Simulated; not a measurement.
Correlation energies of C2H5FSe (`FCC[SeH]`) by basis set

```xyz
9

F     1.259   -1.389   -0.955
C     0.086   -0.771   -0.553
C     0.396    0.249    0.510
Se   -1.228    1.117    1.156
H    -0.592   -1.540   -0.175
H    -0.364   -0.303   -1.434
H     0.833   -0.229    1.388
H     1.091    1.006    0.149
H    -1.482    1.859   -0.086
```

The species carries charge 0 and has multiplicity 1. Correlated methods include outer-core shells of Se, which these sets cover unevenly. Scalar relativity is left out up to krypton. The structure was optimised at the PBE0-D4/def2-TZVP level. It is one conformer, not always the lowest. Frozen core, restricted reference, the Gaussian-basis code of the program.

```csv
basis,HF (Eh),MP2 corr.,CCSD corr.,(T),CCSD(T) total
def2-SVP,-2577.48214,-0.70455,-0.73904,-0.01829,-2578.23947
def2-TZVPP,-2577.99499,-0.87189,-0.90073,-0.03212,-2578.92784
def2-QZVPP,-2578.05055,-1.22151,–,–,–
```

Wall-clock times of runs on this molecule (9 atoms): PBE0-D4/def2-SVP single point, 1.1 s; CCSD(T)/def2-SVP single point, 4.8 s; PBE0-D4/def2-TZVP relaxation, 19 s; CCSD(T)/def2-TZVPP single point, 1.8 min. They ran on 4 threads (processor not recorded). The program was a development build.
